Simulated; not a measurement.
Ti(OiPr)2Cl2 (C6H14Cl2O2Ti), 25 atoms. Hardware: 2 threads of AMD EPYC 7R13 on a shared host and a share (18 GiB) of an NVIDIA H100 80GB HBM3.

Correlated methods freeze 23 core orbitals; core or outer-core shells of Ti are correlated, in sets that lack core-valence functions. Single mean-field runs in def2-TZVP are fitted with def2-universal-jkfit.

How many basis functions does each of these runs have, and roughly what does it cost? PBE0-D4/def2-TZVP, charge -1 doublet at the geometry of the charge 0 singlet, energy; RPA@PBE/def2-TZVP, charge 0 singlet, energy, from earlier orbitals; MP2/def2-TZVP, charge 0 singlet, energy, from earlier orbitals; HSE06-D4/def2-TZVP, charge 0 singlet, energy, from earlier orbitals; HF/def2-TZVP, charge 1 doublet at the geometry of the charge 0 singlet, energy, from earlier orbitals; LC-ωPBE (ω = 0.20 bohr⁻¹)/def2-SVP, charge 0 singlet, energy, from earlier orbitals; CCSD(T)/def2-SVP, charge 0 singlet, energy, from earlier orbitals; HF/def2-TZVP, charge -1 doublet at the geometry of the charge 0 singlet, energy, from earlier orbitals; PBE-D4/def2-SVP, charge 0 singlet, relaxation, 12 steps; LC-ωPBE (ω = 0.30 bohr⁻¹)/def2-SVP, charge 1 doublet at the geometry of the charge 0 singlet, energy, from earlier orbitals; LC-ωPBE (ω = 0.15 bohr⁻¹)/def2-SVP, charge 0 singlet, energy, from earlier orbitals; r2SCAN-D4/def2-TZVP, charge 0 singlet, energy and forces, from earlier orbitals.

Other jobs shared the machine, so times can vary by a factor of up to 3.

```json
{"run": "MP2/def2-TZVP, charge 0 singlet, energy, from earlier orbitals", "functions": "451", "fitting or Cholesky vectors": "3134", "wall time": "4.6 s", "peak host memory (GiB)": "0.93"}
{"run": "LC-ωPBE (ω = 0.20 bohr⁻¹)/def2-SVP, charge 0 singlet, energy, from earlier orbitals", "functions": "249", "fitting or Cholesky vectors": "2816", "wall time": "4.6 s", "peak host memory (GiB)": "0.89"}
{"run": "HF/def2-TZVP, charge -1 doublet at the geometry of the charge 0 singlet, energy, from earlier orbitals", "functions": "451", "fitting or Cholesky vectors": "1376", "wall time": "4.7 s", "peak host memory (GiB)": "0.86"}
{"run": "r2SCAN-D4/def2-TZVP, charge 0 singlet, energy and forces, from earlier orbitals", "functions": "451", "fitting or Cholesky vectors": "1376", "wall time": "4.8 s", "peak host memory (GiB)": "0.9"}
{"run": "LC-ωPBE (ω = 0.15 bohr⁻¹)/def2-SVP, charge 0 singlet, energy, from earlier orbitals", "functions": "249", "fitting or Cholesky vectors": "2816", "wall time": "4.9 s", "peak host memory (GiB)": "0.9"}
{"run": "HSE06-D4/def2-TZVP, charge 0 singlet, energy, from earlier orbitals", "functions": "451", "fitting or Cholesky vectors": "1376", "wall time": "5.5 s", "peak host memory (GiB)": "0.85"}
{"run": "HF/def2-TZVP, charge 1 doublet at the geometry of the charge 0 singlet, energy, from earlier orbitals", "functions": "451", "fitting or Cholesky vectors": "1376", "wall time": "8 s", "peak host memory (GiB)": "0.8"}
{"run": "RPA@PBE/def2-TZVP, charge 0 singlet, energy, from earlier orbitals", "functions": "451", "fitting or Cholesky vectors": "3134", "wall time": "9 s", "peak host memory (GiB)": "2.3"}
{"run": "CCSD(T)/def2-SVP, charge 0 singlet, energy, from earlier orbitals", "functions": "249", "fitting or Cholesky vectors": "2538", "wall time": "11 s", "peak host memory (GiB)": "0.84"}
{"run": "LC-ωPBE (ω = 0.30 bohr⁻¹)/def2-SVP, charge 1 doublet at the geometry of the charge 0 singlet, energy, from earlier orbitals", "functions": "249", "fitting or Cholesky vectors": "2816", "wall time": "12 s", "peak host memory (GiB)": "1.1"}
{"run": "PBE0-D4/def2-TZVP, charge -1 doublet at the geometry of the charge 0 singlet, energy", "functions": "451", "fitting or Cholesky vectors": "1376", "wall time": "14 s", "peak host memory (GiB)": "1"}
{"run": "PBE-D4/def2-SVP, charge 0 singlet, relaxation, 12 steps", "functions": "249", "fitting or Cholesky vectors": "2816", "wall time": "24 s", "peak host memory (GiB)": "0.9"}
```
